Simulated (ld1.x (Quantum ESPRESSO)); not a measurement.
# Pseudopotential generation for americium (Am): PAW, PBE, non-relativistic.

americium, PAW, made with ld1.x (Quantum ESPRESSO) 7.5 (PBE, non-relativistic). Core [Xe] 4f14 5d10, reference 5f7 6s2 6p6 6d0 7s2 7p0. Waves: 6s (bound): rcut 2.85, rcutus 3.15 bohr; 7s (bound): rcut 2.85, rcutus 3.15 bohr; 6p (bound): rcut 2.75, rcutus 3.65 bohr; 7p (bound, empty): rcut 2.75, rcutus 3.65 bohr; 6d (bound, empty): rcut 2.65, rcutus 3.00 bohr; 6d channel at 2.15 Ry: rcut 2.65, rcutus 3.00 bohr; 5f (bound): rcut 1.30, rcutus 1.75 bohr; 5f channel at -0.35 Ry: rcut 1.30, rcutus 1.75 bohr. Local part: all-electron potential smoothed inside 2.70 bohr (lloc = -1). Core correction: Bessel-smoothed model core inside 1.70 bohr. Augmentation charge: GAUSS, radius 1.25 bohr.

Results:

| Quantity | Value |
| --- | --- |
| Configuration tests | test run stopped at test 5 of 7 (negative rho), 2 before it not solved |
| Lowest eigenvalue of the overlap operator | -0.58 (p channel); it is negative, so in a basis up to 400 Ry S is not positive definite |

The ghost test of this file was not conclusive. Its overlap operator is not positive definite.

Generation and tests took about 2.3 s on one core of a shared server CPU.
